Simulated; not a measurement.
`C[N](C)[Zn][Br]` + H–F → `[F][Zn][Br]` + `CNC` at 298.15 K and 1 bar (ligand exchange at a Zn–N bond).

Gas-phase electronic energies from the program, PBE0-D4/def2-TZVP geometries. CBS: MP2 limit from def2 TZ/QZ plus the TZ coupled-cluster correction, frozen cores. This one scheme is used for every species. For Br outer-core shells are correlated without core-valence functions, which leaves a few kJ/mol of doubt a bond. Scalar relativity is left out up to krypton. Each species was taken in one conformer, which may not be the lowest.

```json
{"species": "`C[N](C)[Zn][Br]`", "CCSD(T)/CBS energy (Eh)": "-4486.16677", "H − E (kJ/mol)": "238.5", "S (J/(mol·K))": "379.2"}
{"species": "H–F", "CCSD(T)/CBS energy (Eh)": "-100.39570", "H − E (kJ/mol)": "33.5", "S (J/(mol·K))": "173.6"}
{"species": "`[F][Zn][Br]`", "CCSD(T)/CBS energy (Eh)": "-4451.58211", "H − E (kJ/mol)": "21.1", "S (J/(mol·K))": "282.4"}
{"species": "`CNC`", "CCSD(T)/CBS energy (Eh)": "-135.00321", "H − E (kJ/mol)": "256.9", "S (J/(mol·K))": "271.4"}
```

H − E and S are ideal-gas, rigid-rotor, harmonic terms from PBE0-D4/def2-TZVP, for one conformer and one mirror image of each species. 1 Eh = 2625.50 kJ/mol, R = 8.31446 J/(mol·K).

Problem. By hand: ΔE, ΔH, ΔS and ΔG.

Solution. ΔE = (-4451.58211) + (-135.00321) − (-4486.16677) − (-100.39570) = -0.02285 Eh = -60.0 kJ/mol. Δ(H − E) = 21.1 + 256.9 − 238.5 − 33.5 = 6.0, so ΔH = -54.0 kJ/mol. ΔS = 282.4 + 271.4 − 379.2 − 173.6 = 1.0 J/(mol·K). ΔG = -54.0 − 298.15 × (1.0)/1000 = -54.3 kJ/mol.

Problem. By hand: the equilibrium constant, and the temperature at which ΔG would vanish if ΔH and ΔS stayed fixed.

Solution. log₁₀ K = −ΔG/(RT ln 10) = 9.5. ΔH and −TΔS have one sign here, so there is no such temperature.

The number of gas molecules stays the same, so ΔS is small and ΔH decides. A doubt of 5 kJ/mol in ΔE shifts log₁₀ K by 0.9 here. Other conformers and mirror images would add mixing entropy, several J/(mol·K) or more a flexible species. Modes under 60 cm⁻¹, often nearly free rotors, make the harmonic entropy too high. These are equilibria of isolated gas molecules and say nothing of rates. Largest T1 diagnostic: 0.014 (customary marks: 0.02 for closed shells, 0.045 for open ones).

ΔS is within the doubt of such terms, so its sign, and with it that verdict, could turn.

Wall times of runs on species here (2 to 11 atoms): PBE0-D4/def2-TZVP relaxation (4 runs), 0.76 to 87 s each on 2 to 4 threads, plus one NVIDIA H100 GPU for one of the runs; PBE0-D4/def2-TZVP vibrational analysis (4 runs), 1.2 s to 6.3 min each on 2 to 4 threads, plus one NVIDIA H100 GPU for one of the runs. The processor was Arm Neoverse V1 (where recorded). Some hosts and some GPUs were shared, so the times are rough. The program was a development build.
